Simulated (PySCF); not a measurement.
Computed with PySCF with PBE-D3(BJ)/def2-TZVP // PBE-D3(BJ)/def2-SVP. All species are isolated molecules in the gas phase. One relaxed conformer stands for a flexible species; it need not be the lowest. Delta-SCF ions had no search for a lower state. Excitations are Tamm–Dancoff values on a coarser integration grid. The basis has no diffuse functions, so Rydberg states are missing or too high.

Reference species (SMILES): `[SiH3]c1c(S)ccc2cccnc12` (C–C–S–H torsion 0°) (neutral, multiplicity 1).

| Property | Result |
|---|---|
| LUMO | -2.75 eV |
| vertical ionisation energy (Delta-SCF) | 7.78 eV |
| brightest of the four lowest singlets (TDA) | 3.24 eV |

Changed species: `[SiH3]c1cc(S)c2ccccc2n1` (C–C–S–H torsion 152°).

Predict the effect on the LUMO, vertical ionisation energy (Delta-SCF) and brightest of the four lowest singlets (TDA).

the LUMO drops by 0.08 eV, to -2.83 eV; the vertical ionisation energy (Delta-SCF) increases by 0.19 eV, to 7.97 eV; the brightest of the four lowest singlets (TDA) rises by 0.39 eV, to 3.63 eV.
